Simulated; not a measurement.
Task: These are the eigenvalues of the occupied orbitals of an atom or ion with whole-number occupations (eV). All-electron calculation, Dirac Kohn-Sham, BP86, spin-unpolarised, spherical densities, point nucleus. Program: a radial shooting solver on a logarithmic mesh with Libxc functionals.

1s1/2: -135481.3
2s1/2: -25937.71
2p1/2: -25048.64
2p3/2: -19773.62
3s1/2: -6686.456
3p1/2: -6284.552
3p3/2: -5048.824
3d3/2: -4433.442
3d5/2: -4192.830
4s1/2: -1774.504
4p1/2: -1590.533
4p3/2: -1258.223
4d3/2: -972.1323
4d5/2: -912.6072
4f5/2: -535.7875
4f7/2: -519.4751
5s1/2: -414.6759
5p1/2: -340.0566
5p3/2: -255.6144
5d3/2: -147.5757
5d5/2: -135.0563
6s1/2: -70.4080
6p1/2: -48.5688
6p3/2: -35.5614
5f5/2: -19.1411
5f7/2: -17.5134

Which element is it, and in what charge state? The configuration may be excited. Open shells, if any, are shared by 2j + 1.

Result: Z = 98, californium, charge +2: Cf2+ in [Rn] 5f10. The list shows which subshells hold electrons but not how many an open one holds; the 1s level, -4978.8 hartree, gives Z - s = 99.8 by -(Z - s)^2/2, which with screening and relativity narrows Z to a few neighbours, and the depths of the outer levels then fix element, charge and occupations together.

Run time: the calculation behind this took 0.22 s of wall time on one thread (processor not recorded).
